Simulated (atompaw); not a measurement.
## How hard is this Es PAW (atompaw) potential?

Es, PAW, made with atompaw 4.2.0.5 (PBE, scalar-relativistic). Core [Xe] 4f14 5d10 5f10, reference 6s2 6p6 6d1 7s0 7p0 (charge +2). Waves: 6s (bound): rc 1.75 bohr; 7s (bound, empty): rc 3.00 bohr; 6p (bound): rc 2.60 bohr; 7p (bound, empty): rc 3.00 bohr; 6d (bound): rc 3.00 bohr; 6d channel at 0.05 Ry: rc 3.00 bohr. Local part: ultrasoft scheme with l = 3 at 1 Ry, radius 2.75 bohr. Core correction: smooth core density matched at 2.80 bohr. Augmentation charge: sinc compensation charge, radius 2.55 bohr; PAW radius 3.00 bohr; waves and projectors: custom polynom2 7 10 vanderbiltortho.

The pseudo-atom Hamiltonian at the reference potential is diagonalised in spherical Bessel functions j_l(qr) that vanish at 20 bohr, with q² up to the cutoff. All-electron valence levels (Ry): 6s -5.6326, 7s -1.2196, 6p -3.0882, 7p -0.7923, 6d -1.0715.

Problem. How do the lowest levels (Ry) of each channel move with the cutoff, and are there ghosts?

Solution.

| cutoff (Ry) | s #1 | s #2 | s #3 | p #1 | p #2 | d #1 | d #2 | f #1 | f #2 | Σ f·Δε (mRy) |
| --- | --- | --- | --- | --- | --- | --- | --- | --- | --- | --- |
| 8 | -5.5322 | -1.2192 | -0.4951 | -2.8846 | -0.7889 | -1.0510 | -0.4082 | -0.3260 | -0.1779 | 1442.8 |
| 12 | -5.6257 | -1.2195 | -0.4951 | -3.0720 | -0.7920 | -1.0678 | -0.4123 | -0.3260 | -0.1779 | 115.0 |
| 18 | -5.6325 | -1.2196 | -0.4952 | -3.0795 | -0.7921 | -1.0694 | -0.4127 | -0.3260 | -0.1779 | 54.2 |
| 25 | -5.6325 | -1.2196 | -0.4952 | -3.0863 | -0.7922 | -1.0708 | -0.4130 | -0.3260 | -0.1779 | 12.1 |
| 40 | -5.6326 | -1.2196 | -0.4952 | -3.0877 | -0.7923 | -1.0713 | -0.4132 | -0.3260 | -0.1779 | 3.4 |
| 50 | -5.6326 | -1.2196 | -0.4952 | -3.0878 | -0.7923 | -1.0715 | -0.4132 | -0.3260 | -0.1779 | 2.3 |
| 60 | -5.6326 | -1.2196 | -0.4952 | -3.0880 | -0.7923 | -1.0715 | -0.4132 | -0.3260 | -0.1779 | 1.0 |
| 80 | -5.6326 | -1.2196 | -0.4952 | -3.0881 | -0.7923 | -1.0715 | -0.4132 | -0.3260 | -0.1779 | 0.4 |
| 400 | -5.6326 | -1.2196 | -0.4952 | -3.0882 | -0.7923 | -1.0715 | -0.4132 | -0.3260 | -0.1779 | 0.0 |

Result: no extra level below or beside the all-electron valence levels (s, p, d, f tested); 10 mRy is reached at 35 Ry and 1 mRy at 60 Ry.

Cost: the atompaw run behind this took 16 s of wall time on one thread (processor not recorded). The command was `atompaw < Es.input > Es.log`.
